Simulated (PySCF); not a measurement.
**Unknown compound**

The spectra below were simulated for a compound C₅H₁₁FSi.

¹H NMR (600 MHz, computed): δ 6.51 (m, 1H), 6.27 (m, 1H), 5.26 (m, 2H), 4.57 (m, 1H), 0.19 (d, 6H).

¹³C{¹H} NMR (computed): δ 150.6 (CH), 132.7 (CH), 87.4 (CH2), -2.0 (CH3, 2C).

Theoretical values (PySCF 2.14.0 with density-fitted response routines): geometry from GFN2-xTB, shieldings: GIAO PBE0/pcSseg-1. In vacuum, single conformer, no relativistic terms, equivalent nuclei averaged.

δ = σ(ref) − σ, references computed at the same level: ¹H (σref 31.72) and ¹³C (σref 186.93) against TMS.

Task: Which of these isomers gave the spectra?
A. CC(C)[C@@H]1[SiH2][C@@H]1F
B. C[SiH](C)/C=C/CF
C. C[SiH](C)/C=C\CF
D. CCC1(F)C[SiH2]C1

Result: B. 

- Rings plus π bonds: 1 (no ring in the answer).
- 4 carbon signals for 5 carbons: some carbons are equivalent by symmetry or fast rotation.
- Carbon types of the structure: 2 × CH, 1 × CH2, 2 × CH3, leaving 1 H on heteroatoms.
- δC 150.6, 132.7: alkene CH; an sp2 carbon of a C=C bond.
- δC 87.4: allylic sp3 CH2 bonded to F; the inductive effect lowers its shielding.
- δC -2.0: methyl carbon bonded to Si; an electropositive neighbour leaves it electron-rich and shielded.
- δH 5.26: hydrogen on an allylic sp3 CH2 bonded to F; its carbon carries F, which withdraws density.
- δH 0.19: hydrogen on a methyl carbon bonded to Si; an electropositive neighbour shields it, as in TMS itself.

The others: CCC1(F)C[SiH2]C1 would give 6 signals for carbon-bound and other non-exchanging H, not 5; CC(C)[C@@H]1[SiH2][C@@H]1F would give 5 carbon signals, not 4; C[SiH](C)/C=C\CF has carbons computed at 156.6, 134.9, 86.8, -2.4.

Splittings by ¹⁹F in the carbon and heteronuclear signals aren't shown, as no couplings were computed. Shifts are as computed. Against solution values, carbons near 30 ppm lie about +3 ppm off and those near 130 ppm about +5 ppm. Of 1309 compounds with measured shifts, 239 miss one by over three times the rms of a fit or turn the order of signals round; such compounds aren't used in these exercises. Multiplicities follow the n + 1 count of equivalent neighbours, as no J values were calculated; m marks all less simple cases, F and P coupling included.

Cost: 4 timed runs behind this (PBE0/pcSseg-1 NMR shielding; inputs of 18 atoms) took 27 to 62 s of wall time each, on one thread of Arm Neoverse N1 or Arm Neoverse V1. The hosts were shared, so the times are rough.
